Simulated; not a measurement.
Computed order of ionisation of radon. At each step one electron was removed from each of the four highest sub-shells of the ion before, moves of one valence electron (up to charge 6) and the configuration listed by NIST were tried, and the lowest configuration was kept. Code: a radial shooting solver on a logarithmic mesh with Libxc functionals. Model: non-relativistic Kohn-Sham, PBE, spin-polarised, spherical densities, point nucleus. Open shells are filled with parallel spins first.

| species | lowest configuration found | NIST configuration | margin to the next tried (eV) | IE (eV) | NIST IE (eV) | kind |
|---|---|---|---|---|---|---|
| Rn | [Rn] | same | - | 11.635 | 10.749 | exp. |
| Rn+ | [Hg] 6p5 | same | 9.475 | 19.662 | 19.0 | theory |
| Rn2+ | [Hg] 6p4 | same | 9.966 | 28.161 | 29 | semi-emp. |
| Rn3+ | [Hg] 6p3 | same | 10.486 | 39.866 | 37 | theory |
| Rn4+ | [Hg] 6p2 | same | 8.236 | 49.663 | 53 | theory |
| Rn5+ | [Hg] 6p1 | same | 9.412 | 59.672 | 64 | theory |
| Rn6+ | [Hg] | same | 10.824 | 82.328 | 88 | theory |
| Rn7+ | [Xe] 4f14 5d10 6s1 | same | 46.690 | 95.112 | 102 | theory |
| Rn8+ | [Xe] 4f14 5d10 | same | 48.374 | 158.80 | 154 | theory |
| Rn9+ | [Xe] 4f14 5d9 | same | 70.211 | 179.38 | 174 | theory |
| Rn10+ | [Xe] 4f14 5d8 | same | 71.161 | 200.42 | 195 | theory |
| Rn11+ | [Xe] 4f14 5d7 | same | 72.112 | 221.87 | 218 | theory |
| Rn12+ | [Xe] 4f14 5d6 | same | 73.061 | 243.68 | 240 | theory |
| Rn13+ | [Xe] 4f14 5d5 | same | 74.009 | 272.20 | 264 | theory |

Reference values: NIST Atomic Spectra Database (exp. = measured, semi-emp. = semi-empirical, theory = theoretical value adopted there). Relativity is left out here, which matters for elements this heavy. Open shells are spherical and high-spin; term and fine-structure splittings are not resolved.

Cost: 15 timed runs behind this took 0.22 to 4.8 s of wall time each (median 0.25 s), on one thread (processor not recorded).
